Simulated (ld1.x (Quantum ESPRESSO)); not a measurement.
Pseudopotential generation for polonium (Po): PAW, PBE, fully relativistic.

Input for ld1.x (Quantum ESPRESSO) 7.5:

```
&input
   title='Po', zed=84., rel=2, dft='PBE', iswitch=3,
   config='[Xe] 4f14 5d10 6s2 6p3.5', rel_dist='average',
   nld=5, rlderiv=2.15, eminld=-10.0, emaxld=5.0, deld=0.04
 /
 &inputp
   pseudotype=3, lpaw=.true., tm=.true., lloc=-1, rcloc=1.80,
   nlcc=.true., new_core_ps=.true.,
   which_augfun='PSQ', rmatch_augfun_nc=.true.,
   file_pseudopw='Po.UPF', file_wfcaegen='ae.wfc', file_wfcncgen='nc.wfc', file_beta='beta', file_chi='chi', file_wfcusgen='us.wfc'
 /
6
6S  1  0   2.00   0.00  1.40  1.95  0.0
6S  1  0   0.00  -1.10  1.40  1.95  0.0
5P  2  1   6.00   0.00  1.20  1.20  0.0
6P  3  1   3.50   0.00  1.20  1.20  0.0
5D  3  2  10.00   0.00  1.00  1.30  0.0
5D  3  2   0.00  -2.40  1.00  1.30  0.0
 &test
   configts(1)='5p6 5d10 6s2 6p3.5'
 /
```

Command:

```bash
ld1.x < Po.in > Po.out
```

The program printed (shortened: banner, matrices, multipoles, cross overlaps and the repeated all-electron block are left out):

```
[... start of the log left out ...]

     Fully relativistic calculation: |psi|^2

     Wfc 6S LC norm =  0.99986482 SC norm =  0.00013072 missing  0.00000446
     Speed at rcutus      0.868 a.u.,  v/c =  0.006336,  (v/c)^2 =  0.00004014

     Wfc 5P LC norm =  0.99929945 SC norm =  0.00070054 missing  0.00000001
     Speed at rcutus      0.746 a.u.,  v/c =  0.005447,  (v/c)^2 = -0.00002967

     Wfc 5P LC norm =  0.99940933 SC norm =  0.00059059 missing  0.00000008
     Speed at rcutus      0.826 a.u.,  v/c =  0.006027,  (v/c)^2 =  0.00003632

     Wfc 6P LC norm =  0.99991078 SC norm =  0.00008878 missing  0.00000044
     Speed at rcutus      0.706 a.u.,  v/c =  0.005153,  (v/c)^2 =  0.00002655

     Wfc 6P LC norm =  0.99993272 SC norm =  0.00005947 missing  0.00000781
     Speed at rcutus      0.246 a.u.,  v/c =  0.001793,  (v/c)^2 =  0.00000321

     Wfc 5D LC norm =  0.99959808 SC norm =  0.00040182 missing  0.00000010
     Speed at rcutus      1.797 a.u.,  v/c =  0.013114,  (v/c)^2 =  0.00017197

     Wfc 5D LC norm =  0.99962249 SC norm =  0.00037620 missing  0.00000131
     Speed at rcutus      1.886 a.u.,  v/c =  0.013761,  (v/c)^2 =  0.00018938
      Wfc-us  6S rcutus= 1.953  Estimated cut-off energy=    12.15 Ry
      Wfc-us  6S rcutus= 1.953  Estimated cut-off energy=    12.82 Ry
      Wfc-us  5D rcutus= 1.309  Estimated cut-off energy=    67.89 Ry
      Wfc-us  5D rcutus= 1.309  Estimated cut-off energy=    67.55 Ry
      Wfc-us  5D rcutus= 1.309  Estimated cut-off energy=    69.38 Ry
      Wfc-us  5D rcutus= 1.309  Estimated cut-off energy=    68.18 Ry

 %%%%%%%%%%%%%%%%%%%%%%%%%%%%%%%%%%%%%%%%%%%%%%%%%%%%%%%%%%%%%%%%%%%%%%%%%%%%%%
     Error in routine invmat (3):
     error in DGETRF
 %%%%%%%%%%%%%%%%%%%%%%%%%%%%%%%%%%%%%%%%%%%%%%%%%%%%%%%%%%%%%%%%%%%%%%%%%%%%%%

     stopping ...
```

The run stopped because a PAW channel has rcut = rcutus, so it is not pseudised and its block of the matrix B = ⟨φ|χ⟩ is zero.

The run took about 0.14 s on one core of a shared server CPU.
